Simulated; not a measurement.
Reactions of `FBOCF`.

Calculated with an electronic-structure code (gas phase, PBE0-D4/def2-TZVP geometries, no zero-point term in ΔE). CCSD(T)/CBS adds triple-zeta CCSD(T) − MP2 to the extrapolated MP2 energy (def2 sets, frozen cores). This one scheme is used for every species. Functionals use def2-TZVPP. For Se outer-core shells are correlated without core-valence functions, which leaves a few kJ/mol of doubt a bond. Scalar relativity is left out up to krypton. One conformer a species, not always the lowest.

| reaction | CCSD/CBS(def2) (kJ/mol) | B2PLYP (kJ/mol) | CCSD(T)/CBS(def2) (kJ/mol) |
| --- | --- | --- | --- |
| `FBOCF` + `N=C=O` → `O=C=NBF` + `OCF` | 24 | 22 | 24 |
| `FBOCF` + ethanol → `CCOBF` + `OCF` | -16 | -17 | -16 |
| `FBOCF` + H₂S → `FBOCS` + H–F | -12 | -4 | -16 |
| `FBOCF` + CH₃NH₂ → `CNBOCF` + H–F | 23 | 29 | 19 |
| `FBOCF` + `[SiH3]S` → `FCOB[SiH2]S` + H–F | 171 | 181 | 167 |
| `FBOCF` + H₂O → `OBOCF` + H–F | 10 | 11 | 9 |
| `FBOCF` → `OB(F)CF` | -60 | -56 | -60 |
| `FBOCF` + `C[SeH]` → `C[Se]BF` + `OCF` | 65 | 67 | 62 |
| `FBOCF` → `COB(F)F` | -196 | -192 | -194 |
| `FBOCF` + NH₃ → `NBOCF` + H–F | 27 | 31 | 25 |

Largest T1 diagnostic: 0.018, for `N=C=O`.

Wall-clock times of runs on species here: PBE0-D4/def2-TZVP vibrational analysis (18 runs), 0.8 s to 5.4 min each. They ran on 2 to 4 threads of various AMD EPYC, Arm Neoverse and Intel Xeon processors (where recorded). Some shared hosts; development build.
